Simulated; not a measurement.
Reactions of ClH4InN2 (`[NH2][In]([NH2])[Cl]`).

Computed with an electronic-structure code on PBE0-D4/def2-TZVP structures; ΔE is electronic, products minus reactants. CCSD(T)/CBS adds triple-zeta CCSD(T) − MP2 to the extrapolated MP2 energy (def2 sets, frozen cores). This one scheme is used for every species, atoms too. DFT in def2-TZVPP. Open shells (•) are unrestricted, without spin–orbit coupling. Spin–orbit coupling would lower the free atoms: a little for Cl; strongly for In. def2 core potentials past Kr. Bonds to In are less sure, by a few kJ/mol each and by 10 to 20 or more in all where they break to atoms, as the def2 sets lack core-valence functions. One conformer a species, not always the lowest.

```
                                                             reaction  PBE0-D4 (kJ/mol)  CCSD/CBS(def2) (kJ/mol)  MP2/CBS(def2) (kJ/mol)
        `[NH2][In]([NH2])[Cl]` + `CC` → `C[CH2][In]([NH2])[Cl]` + NH₃                20                       23                      19
          `[NH2][In]([NH2])[Cl]` + CH₄ → `[CH3][In]([NH2])[Cl]` + NH₃                16                       19                      19
                 `[NH2][In]([NH2])[Cl]` + H₂ → `[NH2][InH][Cl]` + NH₃               -27                      -20                      -6
`[NH2][In]([NH2])[Cl]` + `O[SiH3]` → `[NH2][In]([Cl])[O][SiH3]` + NH₃               -33                      -37                     -36
           `[NH2][In]([NH2])[Cl]` + HCl → `[NH2][In]([Cl])[Cl]` + NH₃              -110                     -105                    -103
        `[NH2][In]([NH2])[Cl]` + CH₃OH → `C[O][In]([NH2])[NH2]` + HCl               109                      104                     101
                     `[NH2][In]([NH2])[Cl]` → Cl• + 4 H• + In• + 2 N•              2372                     2360                    2446
`[NH2][In]([NH2])[Cl]` + `CN(C)BN` → `C[N](C)[In]([NH2])[Cl]` + `NBN`                12                       10                       8
         `[NH2][In]([NH2])[Cl]` + NH₃ → `[NH2][In]([NH2])[NH2]` + HCl               127                      120                     120
```

Task: Give the CCSD(T)/CBS values in the same order. (Best estimate.)

Result: the program gave: 21, 20, -14, -37, -103, 100, 2410, 10, 119 kJ/mol.

Largest T1 diagnostic: 0.015, for In•.

Wall-clock times of runs on species here (2 to 14 atoms): PBE0-D4/def2-TZVPP single point (18 runs), 0.05 to 23 s each on 2 to 4 threads, plus one NVIDIA H100 GPU for 2 of the runs; PBE0-D4/def2-TZVP relaxation (18 runs), 0.15 s to 3.7 min each on 2 to 4 threads, plus one NVIDIA H100 GPU for 2 of the runs; CCSD(T)/def2-TZVPP single point (18 runs), 0.1 s to 7.2 min each on 2 to 4 threads, plus one NVIDIA H100 GPU for 2 of the runs; PBE0-D4/def2-TZVP vibrational analysis (16 runs), 0.15 s to 3.6 min each on 2 to 4 threads. They ran on various AMD EPYC, Arm Neoverse and Intel Xeon processors (where recorded). Some hosts and some GPUs were shared with other jobs. The program was a development build.
